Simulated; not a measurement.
Basis sets compared for cis-ReH(CO)4(PMe2Ph) (C₁₂H₁₂O₄PRe). Charge 0, multiplicity 1. Geometry PBE-D4/def2-SVP. The program on 2 threads of AMD EPYC 7R13 on a shared host and a share (18 GiB) of an NVIDIA H100 80GB HBM3; times are rough, and most runs start from earlier orbitals.

```xyz
30

C     1.514   -1.720    2.748
C     0.113    2.044    1.292
C    -1.412   -0.325    1.905
C    -0.891    0.407   -0.855
C    -0.187    0.067   -2.027
C    -0.803    0.188   -3.282
C    -2.124    0.648   -3.380
C    -2.831    0.993   -2.216
C    -2.218    0.875   -0.961
C     3.689   -2.117    0.863
C     3.009    0.543    1.518
C     1.041   -2.503   -0.087
O     1.208   -2.067    3.819
O     4.680   -2.721    0.799
O     3.577    1.521    1.781
O     0.475   -3.277   -0.740
P    -0.069    0.277    0.792
Re    2.014   -1.085    0.933
H     2.408   -0.440   -0.655
H    -0.855    2.578    1.212
H     0.483    2.094    2.335
H     0.854    2.530    0.629
H    -1.016   -0.368    2.938
H    -2.305    0.329    1.885
H    -1.697   -1.349    1.597
H     0.851   -0.289   -1.940
H    -0.243   -0.083   -4.190
H    -2.608    0.739   -4.365
H    -3.868    1.356   -2.286
H    -2.789    1.152   -0.062
```

In the def2 sets Re takes a core potential; there is no spin–orbit coupling. Single mean-field runs in def2-TZVP are fitted with def2-universal-jkfit. The restricted singlet is unstable towards broken spin symmetry in Hartree–Fock (as tested in another run); at PBE-D4/def2-SVP, PBE-D4/def2-TZVP, PBE0-D4/def2-SVP, PBE0-D4/def2-TZVP this wasn't settled. No other spin state of charge 0 was run.

Binding counts from free atoms (C triplet, O triplet, P quartet, Re sextet, H doublet) in the same basis, without a counterpoise term.

```csv
level,functions,energy (Eh),HOMO (eV),LUMO (eV),binding per atom (eV),wall time
PBE-D4/def2-SVP,334,-1183.5941,-5.80,-2.19,5.21,5.5 s
PBE0-D4/def2-SVP,334,-1183.5669,-6.88,-1.37,5.04,8.5 s
```

**Question.** Estimate the rows for PBE-D4/def2-TZVP (with forces), PBE0-D4/def2-TZVP.

**Answer.** 
```json
{"level": "PBE-D4/def2-TZVP (with forces)", "functions": "645", "energy (Eh)": "-1184.5918", "HOMO (eV)": "-5.88", "LUMO (eV)": "-2.32", "binding per atom (eV)": "5.17", "wall time": "9 s"}
{"level": "PBE0-D4/def2-TZVP", "functions": "645", "energy (Eh)": "-1184.5606", "HOMO (eV)": "-6.89", "LUMO (eV)": "-1.45", "binding per atom (eV)": "5.00", "wall time": "9 s"}
```
